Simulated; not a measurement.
The numbers below are computed, except where a source is named.
Ni VIII, 21 electrons, occupied as [Ar] 3d3. Level of theory: Dirac Kohn-Sham, BP86, spin-unpolarised, spherical densities, finite nucleus; open shells fill j = l - 1/2 first; Fermi nuclear charge, rms radius 3.7757 fm (a radial shooting solver on a logarithmic mesh with Libxc functionals).

X-ray form factor f0, the Fourier transform of the density (f0(0) = 21):

| sin(theta)/lambda (1/angstrom) | f0 (electrons) |
|---|---|
| 0.05 | 20.871 |
| 0.1 | 20.491 |
| 0.15 | 19.883 |
| 0.2 | 19.084 |
| 0.25 | 18.136 |
| 0.3 | 17.088 |
| 0.4 | 14.876 |
| 0.5 | 12.763 |
| 0.6 | 10.946 |
| 0.8 | 8.402 |
| 1 | 6.991 |
| 1.25 | 5.970 |
| 1.5 | 5.173 |
| 2 | 3.699 |

Run time: the calculation behind this needed 0.09 s on one thread (processor not recorded).
